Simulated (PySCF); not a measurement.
Precursor series Zr OCH3-Br. Isolated molecules, 0 K electronic values unless said otherwise. One relaxed conformer stands for each flexible species; it need not be the lowest.

Computed with TPSSh-D3(BJ)/def2-TZVP // r2SCAN-D4/def2-SVP in PySCF 2.14.0. 

| species | charge on the central atom (Mulliken) (e) | LUMO (eV) | mean distance from the central atom to its bonded neighbours (Å) |
|---|---|---|---|
| 0 of 4 OCH3 replaced by Br | 1.76 | -0.07 | (withheld) |
| 1 of 4 OCH3 replaced by Br | 1.67 | -0.64 | 2.078 |
| 2 of 4 OCH3 replaced by Br ([Zr(OCH3)2(Br)2]) | (withheld) | -1.77 | 2.214 |
| 3 of 4 OCH3 replaced by Br | 1.44 | (withheld) | 2.347 |
| 4 of 4 OCH3 replaced by Br | 1.28 | -3.29 | 2.477 |

### Question
Complete the blanks.

### Answer

- 0 of 4 OCH3 replaced by Br, mean distance from the central atom to its bonded neighbours (Å): 1.939
- 2 of 4 OCH3 replaced by Br ([Zr(OCH3)2(Br)2]), charge on the central atom (Mulliken) (e): 1.57
- 3 of 4 OCH3 replaced by Br, LUMO (eV): -2.52
